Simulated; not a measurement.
Reactions of C2H6B2O, SMILES `BC(=C)BO`.

Isolated molecules relaxed with PBE0-D4/def2-TZVP; ΔE leaves out vibrations. CCSD(T)/CBS is the MP2 limit (def2-TZVPP, def2-QZVPP) plus CCSD(T) − MP2 in def2-TZVPP, frozen cores. This one scheme is used for every species, atoms too. DFT in def2-TZVPP. No spin–orbit coupling; open shells (•) take unrestricted orbitals. Spin–orbit coupling would lower the free atoms: a little for B, C, O. One conformer a species, not always the lowest.

```
                                         reaction  CCSD(T)/CBS(def2) (kcal/mol)
                           `BC(=C)BO` → `CC1BOB1`                         -26.1
`BC(=C)BO` + `C=C(F)Cl` → `C=C(F)BO` + `BC(=C)Cl`                          -4.9
             `BC(=C)BO` + HCl → `BC(=C)Cl` + `BO`                             ?
   `BC(=C)BO` + `[AlH3]` → `O[BH][AlH2]` + `BC=C`                          14.2
                  `BC(=C)BO` + H₂ → `BO` + `BC=C`                             ?
`BC(=C)BO` + `FC[SiH3]` → `OBF` + `BC(=C)C[SiH3]`                         -51.2
          `BC(=C)BO` + `OBF` → `BBO` + `C=C(F)BO`                          63.7
             `BC(=C)BO` → 2 B• + 2 C• + 6 H• + O•                        1062.1
```

(1) Fill in the missing values. (An estimate is asked.)

Largest T1 diagnostic: 0.014, for `O[BH][AlH2]`.

Results:

(1) The calculation gave: `BC(=C)BO` + HCl → `BC(=C)Cl` + `BO`: +17.7 kcal/mol; `BC(=C)BO` + H₂ → `BO` + `BC=C`: +0.5 kcal/mol.

Wall times of runs on species here (2 to 14 atoms): PBE0-D4/def2-TZVPP single point (15 runs), 0.05 to 6.5 s each; PBE0-D4/def2-TZVP relaxation (15 runs), 0.15 to 33 s each; CCSD(T)/def2-TZVPP single point (15 runs), 0.1 s to 4.6 min each; PBE0-D4/def2-TZVP vibrational analysis (15 runs), 0.15 s to 3.2 min each. They ran on 2 to 4 threads of various AMD EPYC, Arm Neoverse and Intel Xeon processors (where recorded). Some hosts were shared, and the program was a development build.
